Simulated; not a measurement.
Question: Neutral curium: order these configurations by energy. Calculated with a radial shooting solver on a logarithmic mesh with Libxc functionals: Dirac Kohn-Sham, PBE, spin-unpolarised, spherical densities, finite nucleus; Fermi nuclear charge, rms radius of each element as measured or else 0.836 A^(1/3) + 0.57 fm. Sub-shells are occupied by j as written (lower j first in brackets). [Rn] 5f(5/2: 5, 7/2: 2) 6d(3/2: 1, 5/2: 0) 7s2; [Rn] 5f(5/2: 5, 7/2: 2) 7s2 7p(1/2: 1, 3/2: 0); [Rn] 5f(5/2: 6, 7/2: 1) 6d(3/2: 1, 5/2: 0) 7s1 7p(1/2: 1, 3/2: 0); [Rn] 5f(5/2: 6, 7/2: 1) 6d(3/2: 1, 5/2: 0) 7s2; [Rn] 5f(5/2: 6, 7/2: 1) 6d(3/2: 2, 5/2: 0) 7s1; [Rn] 5f(5/2: 6, 7/2: 1) 7s2 7p(1/2: 1, 3/2: 0); [Rn] 5f(5/2: 6, 7/2: 2) 6d(3/2: 1, 5/2: 0) 7s1; [Rn] 5f(5/2: 6, 7/2: 2) 7s2.

Answer: From the lowest, in eV above it: [Rn] 5f(5/2: 6, 7/2: 2) 7s2 0.000; [Rn] 5f(5/2: 6, 7/2: 1) 6d(3/2: 1, 5/2: 0) 7s2 2.055; [Rn] 5f(5/2: 6, 7/2: 2) 6d(3/2: 1, 5/2: 0) 7s1 2.641; [Rn] 5f(5/2: 6, 7/2: 1) 7s2 7p(1/2: 1, 3/2: 0) 3.086; [Rn] 5f(5/2: 5, 7/2: 2) 6d(3/2: 1, 5/2: 0) 7s2 3.437; [Rn] 5f(5/2: 6, 7/2: 1) 6d(3/2: 2, 5/2: 0) 7s1 4.337; [Rn] 5f(5/2: 5, 7/2: 2) 7s2 7p(1/2: 1, 3/2: 0) 4.478; [Rn] 5f(5/2: 6, 7/2: 1) 6d(3/2: 1, 5/2: 0) 7s1 7p(1/2: 1, 3/2: 0) 4.982.

Time and hardware: 8 timed runs behind this took 0.19 to 3.2 s of wall time each (median 0.2 s), on one thread (processor not recorded).
